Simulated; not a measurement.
Program: an electronic-structure code.

The input (input.yaml):

```yaml
crystal:
  periodic: [false, false, false]
  atoms:
    - { symbol: C, position_ang: [-0.870491, 1.748362, 0.280469] }
    - { symbol: "N", position_ang: [-0.501794, 0.293307, 0.056555] }
    - { symbol: B, position_ang: [0.782949, -0.256282, -0.059064] }
    - { symbol: Al, position_ang: [1.016723, -2.261271, -0.35986] }
    - { symbol: H, position_ang: [-1.494662, 2.131244, -0.560426] }
    - { symbol: H, position_ang: [0.065433, 2.340799, 0.341067] }
    - { symbol: H, position_ang: [-1.444219, 1.868626, 1.228992] }
    - { symbol: H, position_ang: [-1.377701, -0.298353, -0.006428] }
    - { symbol: H, position_ang: [1.657715, 0.534216, 0.033496] }
    - { symbol: H, position_ang: [-0.202677, -3.165176, -0.453938] }
    - { symbol: H, position_ang: [2.368725, -2.935482, -0.500864] }
basis:
  gaussian: { orbitals: STO-3G }
hamiltonian:
  xc: blyp
  dispersion: d4
neb:
  order_check: false
  images: 9
  f_tol: 0.03
  max_iterations: 8
  final_atoms:
    - { symbol: C, position_ang: [-0.870491, 1.748362, 0.280469] }
    - { symbol: "N", position_ang: [-0.501794, 0.293307, 0.056555] }
    - { symbol: B, position_ang: [0.782949, -0.256282, -0.059064] }
    - { symbol: Al, position_ang: [1.016723, -2.261271, -0.35986] }
    - { symbol: H, position_ang: [-1.494662, 2.131244, -0.560426] }
    - { symbol: H, position_ang: [0.065433, 2.340799, 0.341067] }
    - { symbol: H, position_ang: [-1.444219, 1.868626, 1.228992] }
    - { symbol: H, position_ang: [-1.377701, -0.298353, -0.006428] }
    - { symbol: H, position_ang: [1.657715, 0.534216, 0.033496] }
    - { symbol: H, position_ang: [-0.202677, -3.165176, -0.453938] }
    - { symbol: H, position_ang: [2.368725, -2.935482, -0.500864] }
  initial_path: idpp
```

Launched with:

```bash
$ dft run input.yaml --threads 1 --pin off --max-ram 2048MiB --backend cpu --events-out ev --progress --plain --runs-dir out
```

Task: What does the program answer?

Result: The input was rejected before any iteration.

```
Error: invalid value for `neb.final_atoms`: is identical to crystal.atoms — the two endpoints must differ for a path to exist
```

Run time: the BLYP-D4/STO-3G path search behind this (11 atoms in its input) lasted 0.03 s of wall time on one thread of AMD EPYC 9R14 (Zen 4). The host was shared, so the time is rough. The program was a development build.
